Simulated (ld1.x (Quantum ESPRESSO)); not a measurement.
## Plane-wave convergence, TM potential for Fr (Z = 87)

ld1.x (Quantum ESPRESSO) 7.5 input, shortened:

```
&input
   title='Fr', zed=87., rel=1, dft='WC', iswitch=3,
   config='[Rn] 6d-2 7s1 7p0'
 /
 &inputp
   pseudotype=2, tm=.true., lloc=-1, rcloc=2.65,
   nlcc=.true., new_core_ps=.true., rcore=1.75
 /
3
7S  1  0   1.00   0.00  3.25  3.25  0.0
7P  2  1   0.00   0.00  3.60  3.60  0.0
6D  3  2  -2.00  -0.15  3.05  3.05  0.0
 &test
   configts(1)='7s1 7p0'
 /
```

The pseudo-atom Hamiltonian at the reference potential is diagonalised in spherical Bessel functions j_l(qr) that vanish at 20 bohr, with q² up to the cutoff. All-electron valence levels (Ry): 7s -0.1548, 7p -0.0401.

Question: How do the lowest levels (Ry) of each channel move with the cutoff, and are there ghosts?

Answer:

```tsv
cutoff (Ry)	s #1	s #2	s #3	p #1	p #2	p #3	p #4	d #1	f #1	Σ f·Δε (mRy)
8	-1.7367	-0.1542	0.0115	-17.0516	-0.0889	0.0309	0.1577	-0.0114	0.0793	0.6
10	-1.7716	-0.1543	0.0114	-17.8787	-0.1163	0.0178	0.1333	-0.0114	0.0793	0.5
12	-1.7813	-0.1545	0.0113	-19.8104	-0.1580	0.0032	0.1103	-0.0114	0.0793	0.3
400	-1.7911	-0.1548	0.0112	-45.9397	-0.4456	-0.0389	0.0653	-0.0114	0.0793	0.0
```

Result: ghost states, extra bound levels that the all-electron valence spectrum of the same l lacks: p at -625.0 eV, s at -24.4 eV, p at -6.1 eV (a true bound ghost makes a file unfit for plane-wave use); 10 mRy is reached at 6 Ry and 1 mRy at 8 Ry.

The cutoffs count occupied waves only; the empty 7p level needs 18 Ry at the loose tolerance.

The calculation behind this needed 1.3 s on one thread (processor not recorded).
